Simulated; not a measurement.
Removal energies from the oganesson ion Og39+, [Xe] 4f14 5d10 5f(5/2: 1, 7/2: 0), by Delta-SCF beside the eigenvalue of the level emptied. Method: Dirac Kohn-Sham, relativistic LDA (MacDonald-Vosko exchange, VWN5 correlation), spin-unpolarised, spherical densities, finite nucleus; Fermi nuclear charge, rms radius of each element as measured or else 0.836 A^(1/3) + 0.57 fm; computed with a radial shooting solver on a logarithmic mesh with Libxc functionals. Sub-shells are occupied by j as written (lower j first in brackets).

5f5/2: final configuration [Xe] 4f14 5d10; Delta-SCF (eV) 1271.9; -eigenvalue (eV) 1249.5
5d5/2: final configuration [Xe] 4f14 5d(3/2: 4, 5/2: 5) 5f(5/2: 1, 7/2: 0); Delta-SCF (eV) 1499.0; -eigenvalue (eV) 1476.2
5d3/2: final configuration [Xe] 4f14 5d(3/2: 3, 5/2: 6) 5f(5/2: 1, 7/2: 0); Delta-SCF (eV) 1551.7; -eigenvalue (eV) 1528.1
5p3/2: final configuration [Kr] 4d10 4f14 5s2 5p(1/2: 2, 3/2: 3) 5d10 5f(5/2: 1, 7/2: 0); Delta-SCF (eV) 1735.3; -eigenvalue (eV) 1711.3

Timing: 5 timed runs behind this took 0.15 to 0.16 s of wall time each (median 0.16 s), on one thread (processor not recorded).
